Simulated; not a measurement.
The structure below was handed to an optimiser as a first guess. C6H6Si, drawn as C#C[C@@H]1C(=C)C1=[SiH2].

```xyz
13

C     -2.2428    -1.6749     0.3092
C     -1.3954    -0.8543     0.5593
C     -0.3665     0.1425     0.8659
C     -0.4399     2.0459    -0.9984
Si     2.2902    -0.9747     0.0309
C      0.8714    -0.1147     0.2107
C     -0.1088     1.0290    -0.2183
H     -2.9863    -2.3952     0.0894
H     -0.2987     0.5811     1.8827
H      0.2222     2.3522    -1.7966
H     -1.3724     2.5695    -0.8380
H      2.5896    -2.0933     0.9368
H      3.2375    -0.6130    -1.0337
```
Charge 0, spin multiplicity 1.

The numbers are results of PBE0/def2-TZVP, restricted as run, not measurements.

After 12 energy evaluations the energy has fallen by 67.2 kJ/mol and the intended bonds are there. The end point (C1): minimum.

Final geometry:
Bond lengths (Å): C1–C2 1.201, C1–H8 1.064, C2–C3 1.436, C3–C6 1.521, C3–C7 1.484, C3–H9 1.090, C4–C7 1.324, C4–H10 1.084, C4–H11 1.083, Si5–C6 1.697, Si5–H12 1.474, Si5–H13 1.476, C6–C7 1.398; angles (°): C2–C1–H8 179.6, C1–C2–C3 179.1, C2–C3–C6 120.7, C2–C3–C7 121.3, C2–C3–H9 114.4, C6–C3–C7 55.4, C6–C3–H9 116.0, C7–C3–H9 116.6, C7–C4–H10 121.1, C7–C4–H11 120.8, H10–C4–H11 118.1, C6–Si5–H12 121.1, C6–Si5–H13 122.2, H12–Si5–H13 116.7, C3–C6–Si5 144.1, C3–C6–C7 60.9, Si5–C6–C7 154.9, C3–C7–C4 145.2, C3–C7–C6 63.6, C4–C7–C6 151.2.

Another start of this set ends 242.5 kJ/mol lower at this level (C1=CC2=C[Si@H]2C=C1; C1). Bonds are judged by distance (1.2 times the sum of covalent radii, 1.32 for bridging hydrogen, 1.5 where pieces are held stiffly; atoms across a flat four-ring of two O, N, S or halogen bridges, and doubly bridged s-block atoms, are not joined).
